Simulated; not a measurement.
Species: the berkelium ion Bk17+. Configuration: [Hg].

Method: Dirac Kohn-Sham, exchange-only PBE, spin-unpolarised, spherical densities, finite nucleus; Fermi nuclear charge, rms radius 5.82 fm (estimated from 0.836 A^(1/3) + 0.57 fm); computed with a radial shooting solver on a logarithmic mesh with Libxc functionals.

Energy parts (Ry):
total: -64219.8542
kinetic: 81034.7630
electron-nucleus: -165930.3388
Hartree: 21695.4466
exchange: -1019.7251

Orbitals (lengths in bohr, moments of r in powers of bohr; r(max) is where P^2 peaks):
| orbital | occ. | eigenvalue (Ry) | <r^4> | <r> | r(max) | <1/r> |
|---|---|---|---|---|---|---|
| 1s1/2 | 2 | -9705.018 | 1.474e-07 | 0.01261 | 0.007361 | 135.0 |
| 2s1/2 | 2 | -1870.426 | 0.00001943 | 0.05203 | 0.04472 | 34.58 |
| 2p1/2 | 2 | -1810.177 | 0.00001089 | 0.04177 | 0.03138 | 34.60 |
| 2p3/2 | 4 | -1442.984 | 0.00002260 | 0.05270 | 0.04098 | 24.24 |
| 3s1/2 | 2 | -498.9241 | 0.0006891 | 0.1358 | 0.1266 | 12.51 |
| 3p1/2 | 2 | -470.8961 | 0.0005770 | 0.1271 | 0.1167 | 12.43 |
| 3p3/2 | 4 | -385.0978 | 0.0009800 | 0.1466 | 0.1356 | 9.679 |
| 3d3/2 | 4 | -340.6350 | 0.0006114 | 0.1260 | 0.1039 | 9.582 |
| 3d5/2 | 6 | -323.7767 | 0.0007089 | 0.1317 | 0.1088 | 9.059 |
| 4s1/2 | 2 | -149.2562 | 0.01355 | 0.2933 | 0.2807 | 5.376 |
| 4p1/2 | 2 | -136.3115 | 0.01356 | 0.2905 | 0.2760 | 5.271 |
| 4p3/2 | 4 | -113.2646 | 0.02172 | 0.3282 | 0.3120 | 4.328 |
| 4d3/2 | 4 | -92.68259 | 0.02199 | 0.3225 | 0.2988 | 4.155 |
| 4d5/2 | 6 | -88.51633 | 0.02493 | 0.3335 | 0.3089 | 3.971 |
| 4f5/2 | 6 | -61.45323 | 0.02383 | 0.3172 | 0.2590 | 3.729 |
| 4f7/2 | 8 | -60.31329 | 0.02528 | 0.3224 | 0.2633 | 3.660 |
| 5s1/2 | 2 | -52.34647 | 0.2139 | 0.5935 | 0.5720 | 2.461 |
| 5p1/2 | 2 | -47.01745 | 0.2441 | 0.6104 | 0.5841 | 2.359 |
| 5p3/2 | 4 | -40.91114 | 0.3749 | 0.6811 | 0.6532 | 2.018 |
| 5d3/2 | 4 | -32.87776 | 0.5160 | 0.7303 | 0.6884 | 1.837 |
| 5d5/2 | 6 | -31.88913 | 0.5750 | 0.7510 | 0.7087 | 1.773 |
| 6s1/2 | 2 | -24.50572 | 2.516 | 1.113 | 1.098 | 1.252 |
| 6p1/2 | 0 | -22.38285 | 3.050 | 1.165 | 1.147 | 1.188 |
| 6p3/2 | 0 | -20.45020 | 4.292 | 1.272 | 1.262 | 1.061 |
| 7s1/2 | 0 | -14.48452 | 17.44 | 1.815 | 1.880 | 0.7655 |

The highest occupied level is 6s1/2 at -333.42 eV. For comparison, the ionisation energy in NIST's Atomic Spectra Database is 339 eV (theoretical). In exact Kohn-Sham theory the highest level is minus the ionisation energy, but local and semilocal functionals leave it too shallow, through self-interaction and a potential that decays too fast; potentials with the right tail come closer. The density falls to 0.001 e/bohr^3 at r = 2.10 bohr. Summed over all electrons, <r^2> = 16.85 bohr^2, which gives a Langevin (diamagnetic) susceptibility term of -13.3 x 10^-6 cm^3/mol. The electron density at the nucleus is 9.456e+06 e/bohr^3.

The calculation behind this took 0.18 s (wall time) on one thread (processor not recorded).
